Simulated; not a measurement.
Correlation energies from several functionals, in hartree. Species: Hs+ [Rn] 5f14 6d5 7s2; Mg+ [Ne] 3s1; Kr [Kr]; Tm59+ [Ne]; Rf2+ [Rn] 5f14 7s2. Calculated with a radial shooting solver on a logarithmic mesh with Libxc functionals: non-relativistic Kohn-Sham, PBE, spin-polarised, spherical densities, point nucleus. Every spin shell is full or empty, so the densities are truly spherical. Functionals are evaluated on that one density, not self-consistently.

PW92: Hs+ -11.620; Mg+ -0.84178; Kr -3.2686; Tm59+ -1.4045; Rf2+ -11.119
VWN5: Hs+ -11.665; Mg+ -0.84608; Kr -3.2833; Tm59+ -1.4081; Rf2+ -11.163
PBE: Hs+ -7.0232; Mg+ -0.38204; Kr -1.7639; Tm59+ -0.44859; Rf2+ -6.6931
LYP: Hs+ -5.9406; Mg+ -0.42831; Kr -1.7493; Tm59+ -0.49834; Rf2+ -5.7077
P86: Hs+ -7.8576; Mg+ -0.42778; Kr -2.0059; Tm59+ -0.91098; Rf2+ -7.4936
PW91: Hs+ -7.5089; Mg+ -0.42079; Kr -1.9113; Tm59+ -0.56755; Rf2+ -7.1599
OP (B88): Hs+ -5.8519; Mg+ -0.41776; Kr -1.6891; Tm59+ -0.52084; Rf2+ -5.6234
TPSS: Hs+ -7.0174; Mg+ -0.38350; Kr -1.7674; Tm59+ -0.45271; Rf2+ -6.6905
revTPSS: Hs+ -7.0665; Mg+ -0.39389; Kr -1.7946; Tm59+ -0.45794; Rf2+ -6.7379
SCAN: Hs+ -7.0931; Mg+ -0.37947; Kr -1.7592; Tm59+ -0.44105; Rf2+ -6.7678
Tao-Mo: Hs+ -6.8995; Mg+ -0.34423; Kr -1.6852; Tm59+ -0.41403; Rf2+ -6.5757

Run times: 5 timed runs behind this took 0.14 to 0.55 s of wall time each (median 0.27 s), on one thread of Arm Neoverse N1. The hosts were shared with other jobs.
